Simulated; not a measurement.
Results of a calculation; reference values are marked as such.
Cm1.6+, configuration [Rn] 5f7 7s(up 1, down 0.4) (fractional occupations, a model configuration). Code: a radial shooting solver on a logarithmic mesh with Libxc functionals. Model: scalar-relativistic Kohn-Sham, r2SCAN, spin-polarised, spherical densities, finite nucleus; open shells are filled with parallel spins first (spin-orbit coupling, left out, can overturn this in heavy ions); meta-GGA in the generalised Kohn-Sham scheme; Fermi nuclear charge, rms radius 5.8153 fm.

Radial electron density D(r) = 4 pi r^2 rho(r):

```
   r/bohr * D(r) (the largest magnitude, 190, reaches the edge; | marks zero)
 0.001351 |           *
 0.001573 |             *
 0.001846 |               *
 0.002166 |                  *
 0.002542 |                     *
 0.002983 |                         *
 0.003473 |                            *
 0.004076 |                                *
 0.004783 |                                   *
 0.005613 |                                     *
 0.006534 |                                       *
 0.007668 |                                        *
 0.008998 |                                       *
  0.01056 |                                      *
  0.01239 |                                    *
  0.01443 |                                   *
  0.01693 |                                   *
  0.01987 |                                    *
  0.02331 |                                        *
  0.02714 |                                             *
  0.03185 |                                                   *
  0.03738 |                                                      *
  0.04386 |                                                      *
  0.05147 |                                                  *
  0.05992 |                                             *
  0.07032 |                                           *
  0.08252 |                                             *
  0.09684 |                                                  *
   0.1127 |                                                     *
   0.1323 |                                                 *
   0.1552 |                                        *
   0.1822 |                                 *
   0.2138 |                                 *
   0.2489 |                                     *
   0.2921 |                                      *
   0.3428 |                               *
   0.4022 |                     *
   0.4683 |               *
   0.5495 |            *
   0.6449 |            *
   0.7567 |          *
   0.8881 |        *
    1.034 |     *
    1.213 |    *
    1.424 |   *
    1.671 |  *
    1.945 | *
    2.283 |*
    2.679 *
    3.143 *
    3.689 *
    4.294 *
    5.039 *
    5.914 *
     6.94 *
    8.079 *
    9.481 *
```

D(r) has 4 maxima, at r = 0.00785, 0.0398, 0.112, 0.274 bohr, and minima at 0.0161, 0.0703, 0.196 bohr, inside which lie 1.83, 10.80, 30.18 electrons.

Timing: the calculation behind this took 0.35 s (wall time) on one thread (processor not recorded).
